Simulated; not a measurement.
A set of 12 reactions (isomerisation), with CCSD(T)/CBS values in kJ/mol:

| reaction | ΔE |
| --- | --- |
| `C=C1CS1` → `C#CCS` | 43.2 |
| `C=C(C)C(N)=O` → `O=C1CCCN1` | -43.7 |
| `F[SiH2]N[Si](F)(Cl)Cl` → `F[SiH](F)N[SiH](Cl)Cl` | -12.5 |
| `BC(=C)O` → `BC1CO1` | 85.5 |
| `C=C1CCS1` → `CC(C)=C=S` | 2.9 |
| `CBNC[SiH3]` → `CBN[SiH2]C` | -132.7 |
| `N[SiH2][Se][SiH3]` → `N[SiH]([SiH3])[SeH]` | 72.3 |
| `N#[C][GaH][OH]` → `N#C[O][GaH2]` | 107.8 |
| `B[SiH2]C=N` → `CB1N[SiH2]1` | -236.4 |
| `C[C]1=[CH][AlH]1` → `C=[C]1[CH2][AlH]1` | 60.2 |
| `C=C1CCS1` → `C=C1SC1C` | 22.7 |
| `CB(F)O[SiH3]` → `FCOB[SiH3]` | 423.5 |

Isolated molecules relaxed with PBE0-D4/def2-TZVP; ΔE leaves out vibrations. CCSD(T)/CBS is the MP2 limit (def2-TZVPP, def2-QZVPP) plus CCSD(T) − MP2 in def2-TZVPP, frozen cores. Functionals use def2-TZVPP. B3LYP here is the variant with VWN-RPA as its local correlation; programs differ in this. For Ga, Se outer-core shells are correlated without core-valence functions, which leaves a few kJ/mol of doubt a bond. Scalar relativity is left out up to krypton. Each species was taken in one conformer, which may not be the lowest.

Problem. Give the mean, mean absolute and largest difference (level minus CCSD(T)/CBS, kJ/mol) for: PBE-D4, B3LYP-D4, ωB97X-V, ωB97M-V, B2PLYP, PBE, r2SCAN, PBE0, B3LYP, MP2/def2-TZVPP, CCSD(T)/def2-TZVPP, HF/def2-QZVPP, HF/CBS(def2), CCSD/CBS(def2). (Estimate.)

Solution. Computed: 
| level | mean | mean absolute | largest |
| --- | --- | --- | --- |
| PBE-D4 | -5.6 | 13.4 | -33.4 |
| B3LYP-D4 | -2.3 | 8.1 | -24.8 |
| ωB97X-V | -2.9 | 9.1 | -18.4 |
| ωB97M-V | -1.7 | 4.4 | -13.9 |
| B2PLYP | -1.8 | 4.1 | -15.3 |
| PBE | -5.7 | 13.8 | -32.4 |
| r2SCAN | -4.0 | 8.9 | 26.2 |
| PBE0 | -4.6 | 11.8 | -27.5 |
| B3LYP | -2.4 | 8.7 | -24.2 |
| MP2/def2-TZVPP | -1.6 | 6.4 | -16.0 |
| CCSD(T)/def2-TZVPP | -0.9 | 2.3 | -5.2 |
| HF/def2-QZVPP | 2.9 | 11.2 | 35.7 |
| HF/CBS(def2) | 2.9 | 11.2 | 35.6 |
| CCSD/CBS(def2) | 0.3 | 2.2 | -5.3 |

The largest T1 diagnostic in the set is 0.015, for `N#C[O][GaH2]` (customary mark 0.02).

CCSD(T)/CBS is a level of theory with its own doubt, and the functionals carry their triple-zeta basis error, so these figures describe this set and don't rank the functionals.

Wall-clock times of runs on species here (6 to 15 atoms): PBE-D4/def2-TZVPP single point (23 runs), 0.9 to 13 s each on 2 to 4 threads, plus one NVIDIA H100 GPU for one of the runs; wB97X-V/def2-TZVPP single point (23 runs), 2.2 to 32 s each on 2 to 4 threads, plus one NVIDIA H100 GPU for one of the runs; MP2/def2-QZVPP single point (23 runs), 3.2 to 74 s each on 2 to 4 threads, plus one NVIDIA H100 GPU for 2 of the runs; PBE0-D4/def2-TZVP vibrational analysis (19 runs), 67 s to 6.5 min each on 2 to 4 threads, plus one NVIDIA H100 GPU for one of the runs. They ran on various AMD EPYC, Arm Neoverse and Intel Xeon processors (where recorded). Some hosts and some GPUs were shared, and the program was a development build.
